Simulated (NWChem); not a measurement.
```csv
,SMILES,formula,geometry optimised at
A,O=C(O)[Si@H](F)Cl,CH2ClFO2Si,B3LYP/6-31G* (spherical d)
B,FB(F)Cl,BClF2,B3LYP/6-31G* (spherical d)
C,[Br][Sn][NH2],"SnNH2Br, singlet",PBE0/def2-SVP
D,[Cl][Pb][I],"PbICl, singlet",PBE-D3(BJ)/def2-SVP
```

Problem. Rank by lowest singlet excitation energy, lowest first, as NWChem gives it at BHandHLYP/def2-SVP, full TDDFT; def2 core potentials past Kr. Flexible species stand in one conformer each, which need not be the lowest.

Solution. D (3.24 eV), C (4.27 eV), A (5.07 eV), B (8.52 eV)
